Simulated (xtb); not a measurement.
CH4ClFOSi2, SMILES O=C([SiH3])[Si@@H](F)Cl. All values are semi-empirical tight-binding results from xtb (GFN2-xTB unless named), good for trends rather than for accurate numbers. Geometry optimised at GFN2-xTB. The structure was generated by enumeration; whether it is a known compound was not checked. Other conformers were not sampled.

Optimised geometry:

Bonds (Å): O1–C2 1.216, C2–Si3 1.941, C2–Si4 1.931, Si3–H7 1.462, Si3–H8 1.458, Si3–H9 1.463, Si4–F5 1.616, Si4–Cl6 1.998, Si4–H10 1.444. Bond angles (°): O1–C2–Si3 119.6, O1–C2–Si4 120.6, Si3–C2–Si4 119.8, C2–Si3–H7 106.1, C2–Si3–H8 107.3, C2–Si3–H9 106.1, H7–Si3–H8 112.8, H7–Si3–H9 111.2, H8–Si3–H9 112.7, C2–Si4–F5 104.0, C2–Si4–Cl6 109.4, C2–Si4–H10 116.2, F5–Si4–Cl6 107.0, F5–Si4–H10 105.5, Cl6–Si4–H10 113.8.
Charge 0, spin multiplicity 1.

| Quantity | Value |
|---|---|
| orbital gap | 1.85 eV |
| dipole moment | 0.87 D |
| zero-point energy | 28.0 kcal/mol |
| G − E(el) at 298.15 K (modified RRHO) | 5.8 kcal/mol |
| static polarisability (D4 model) | 88.1 bohr³ |
| solvation energy, GFN2-xTB/ALPB(water) | 0.4 kcal/mol |
| solvation energy, GFN2-xTB/ALPB(benzene) | -3.7 kcal/mol |

Problem. Give the atomic charges and the Wiberg bond orders between heavy atoms. (An estimate is asked for; the answer gives what the named calculation found.)

Solution. charges (e) O1 -0.35, C2 0.02, Si3 0.44, Si4 0.56, F5 -0.27, Cl6 -0.18, H7 -0.07, H8 -0.07, H9 -0.07, H10 -0.02. Bond orders O1–C2 1.96, C2–Si3 0.80, C2–Si4 0.83, Si4–F5 1.08, Si4–Cl6 1.16.
